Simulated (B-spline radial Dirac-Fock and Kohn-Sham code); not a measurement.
Scattering functions of Bk⁹¹⁺

System: Bk⁹¹⁺ in the configuration [He] 2s2 2p2.

Model: Dirac-Fock orbitals of the configuration average with a finite nucleus. Program: a radial finite-basis atomic code. f₀ is the Fourier transform of the spherical electron density, S the Waller-Hartree incoherent function, and s = sin θ/λ.

```
s (Å⁻¹)     f₀      S
      0  6.000  0.000
   0.07  6.000  0.001
   0.08  5.999  0.001
   0.09  5.999  0.001
   0.11  5.999  0.002
   0.13  5.998  0.002
   0.15  5.998  0.003
   0.18  5.997  0.004
   0.22  5.996  0.006
   0.26  5.994  0.009
    0.3  5.992  0.012
   0.36  5.988  0.017
   0.43  5.983  0.025
    0.5  5.978  0.033
    0.6  5.968  0.048
   0.71  5.955  0.067
   0.84  5.937  0.093
   0.99  5.913  0.128
   1.18  5.877  0.181
    1.4  5.828  0.252
   1.66  5.761  0.350
   1.96  5.671  0.479
   2.32  5.547  0.653
```

f₀ starts at the number of electrons, 6. The sum of ⟨r²⟩ over the electrons is 0.01216 bohr².

Values without a named source are computed, but for edge energies of neutral atoms, which are taken from tables.
